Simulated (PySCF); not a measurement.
Predicted microwave data (PBE0-D3(BJ)/def2-SVP geometry optimisation, gas phase in PySCF) for one isomer of C7H8F2:

| Item | Value |
| --- | --- |
| Rotational constants | A = 3179, B = 1433, C = 1214 MHz |
| Dipole components | \|μa\| = 1.60 D, \|μb\| = 0.00 D, \|μc\| = 0.88 D |
| Inertial defect | -95.49 u·Å² |
| κ | -0.78 |

**Question.** Which structure is it? (One computed conformer of each.)
A. `[F:1][CH:2]([F:3])[C@:4]12[CH2:5][C@@H:6]3[C@H:7]([CH2:8]1)[C@H:9]23` with F1–C2–C4–C5 -54°
B. `[CH3:1][C@@H:2]1[CH:3]=[CH:4][C:5]([CH:6]([F:7])[F:8])=[CH:9]1` with C4–C5–C6–F7 171°

**Answer.** A. It is FC(F)[C@]12C[C@@H]3[C@H](C1)[C@@H]32, an asymmetric top, point group Cs. The candidates at the same level (rigid rotor, commonest isotopes):

| SMILES | A (MHz) | B (MHz) | C (MHz) | μa (D) | μb (D) | μc (D) | Δ (u·Å²) | point group | rotor |
| --- | --- | --- | --- | --- | --- | --- | --- | --- | --- |
| C[C@@H]1C=CC(C(F)F)=C1 | 3610 | 998.9 | 823.0 | 2.39 | 0.09 | 0.86 | -31.85 | C1 | asymmetric top |
| FC(F)[C@]12C[C@@H]3[C@H](C1)[C@@H]32 | 3179 | 1433 | 1214 | 1.60 | 0.00 | 0.88 | -95.49 | Cs | asymmetric top |

`C[C@@H]1C=CC(C(F)F)=C1` has C 32 % too low. In the right answer the mirror of this Cs structure is the ac plane, so μb vanishes by symmetry. No structure here is proved a minimum.

Timing: of two timed runs behind this (PBE0-D3(BJ)/def2-SVP geometry optimisation; inputs of 17 atoms), the shorter took 2 min of wall time and the longer 4.9 min, on one thread (processor not recorded).
